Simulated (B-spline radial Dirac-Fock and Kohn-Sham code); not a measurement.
# Core and valence levels of At⁷⁵⁺

System: At⁷⁵⁺, [He] 2s2 2p6; nuclear rms radius 5.5391 fm (A = 210).

The run's input, task.json:

```json
{"items": [{
  "Z": 85,
  "q": 75,
  "cfg": [[1, 0, 2], [2, 0, 2], [2, 1, 6]],
  "A": 210,
  "rrms": 5.5391,
  "do": ["binding"]
}]}
```

Run with: `python xray_run.py task.json out`

These are calculated numbers from a radial B-spline solver; the model is Dirac-Fock ΔSCF + Breit + QED. No correlation. Energies are counted from the vacuum level.

All terms are in eV, carry their sign (relaxation lowers the binding energy) and add up to the binding energy; ⟨r⟩ is the mean radius of the orbital in the initial state.

| subshell | −ε (Koopmans) | relaxation | Gaunt | retardation | QED | binding energy | ⟨r⟩ (bohr) |
| --- | --- | --- | --- | --- | --- | --- | --- |
| K (1s) | 103789.4 | -26.09 | -380.02 | 32.09 | -194.95 | 103220.5 | 0.015 |
| L1 (2s) | 24551.1 | -2.93 | -43.11 | 2.59 | -32.11 | 24475.5 | 0.063 |
| L2 (2p1/2) | 23951.8 | -4.95 | -75.48 | 6.67 | -2.14 | 23875.9 | 0.051 |
| L3 (2p3/2) | 21257.7 | -3.13 | -47.44 | 10.91 | -4.49 | 21213.5 | 0.060 |

For the deepest level, K (1s), the Breit terms make up -0.337 % of the binding energy, QED -0.189 % and orbital relaxation -0.025 %.

Spin-orbit splittings: 2p 2662.4 eV.

Going to the tabulated ground configuration of the next ion removes an electron from L3 (2p3/2), computed at 21213.5 eV. NIST lists 21210 ± 100 eV as the ionisation energy of this species (theoretical), -3.51 eV from the computed value, within the stated uncertainty.
